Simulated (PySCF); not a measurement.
Species: C2H8BFSi.
Numbering: `[BH2:1][C@H:2]([SiH3:3])[CH2:4][F:5]` (hydrogens: H6, H7 on B1; H8 on C2; H9, H10, H11 on Si3; H12, H13 on C4)

Method: PySCF 2.14.0, PBE0-D3(BJ)/def2-SVP geometry optimisation, gas phase; density fitting, grid level 1; the optimiser is geomeTRIC in internal coordinates, started from a GFN2-xTB structure with every atom displaced at random (about 0.01 Å).

At the end of the run (lengths in Å): Si3–H10 1.488, B1–H7 1.208, C2–C4 1.509, B1–H6 1.213, Si3–H11 1.489, C4–H12 1.103, C2–H8 1.102, B1–C2–Si3 94.2°, B1–C2–C4 119.6°, C2–C4–F5 111.1°, Si3–C2–C4 108.8°, B1–C2–C4–F5 156°, H9–Si3–C2–B1 21°, H8–C2–Si3–H9 -96°.

**Question.** These geometries were met on the way; a selection of coordinates is given. Order them by energy above the end point, lowest first.
A. Si3–H10 1.496, B1–H7 1.209, C2–C4 1.518, B1–H6 1.210, Si3–H11 1.489, C4–H12 1.099, C2–H8 1.108, B1–C2–Si3 102.2°, B1–C2–C4 117.2°, C2–C4–F5 110.7°, Si3–C2–C4 110.1°, B1–C2–C4–F5 156°, H9–Si3–C2–B1 47°, H8–C2–Si3–H9 -69°
B. Si3–H10 1.450, B1–H7 1.178, C2–C4 1.483, B1–H6 1.188, Si3–H11 1.469, C4–H12 1.122, C2–H8 1.086, B1–C2–Si3 103.7°, B1–C2–C4 116.9°, C2–C4–F5 112.9°, Si3–C2–C4 107.5°, B1–C2–C4–F5 166°, H9–Si3–C2–B1 52°, H8–C2–Si3–H9 -66°
C. Si3–H10 1.489, B1–H7 1.208, C2–C4 1.508, B1–H6 1.212, Si3–H11 1.489, C4–H12 1.103, C2–H8 1.103, B1–C2–Si3 98.5°, B1–C2–C4 118.5°, C2–C4–F5 111.2°, Si3–C2–C4 108.7°, B1–C2–C4–F5 154°, H9–Si3–C2–B1 35°, H8–C2–Si3–H9 -82°

**Answer.** C (0.003 eV), A (0.018 eV), B (0.134 eV).

| step | E above end (eV) | rms distance from the end, all atoms (Å) | largest force (eV/Å) | rms shift of all bonds from the end (Å) |
| --- | --- | --- | --- | --- |
| 7 | 0.003 | 0.155 | 0.089 | 0.001 |
| 1 | 0.018 | 0.302 | 0.504 | 0.005 |
| 0 | 0.134 | 0.350 | 2.057 | 0.021 |

Rows stand in the order of the answer.

The PBE0-D3(BJ)/def2-SVP geometry optimisation behind this (13 atoms in its input) needed 60 s (wall time) on one thread of Arm Neoverse V1, with a peak memory of 0.48 GiB. The host was shared, so the time is rough.
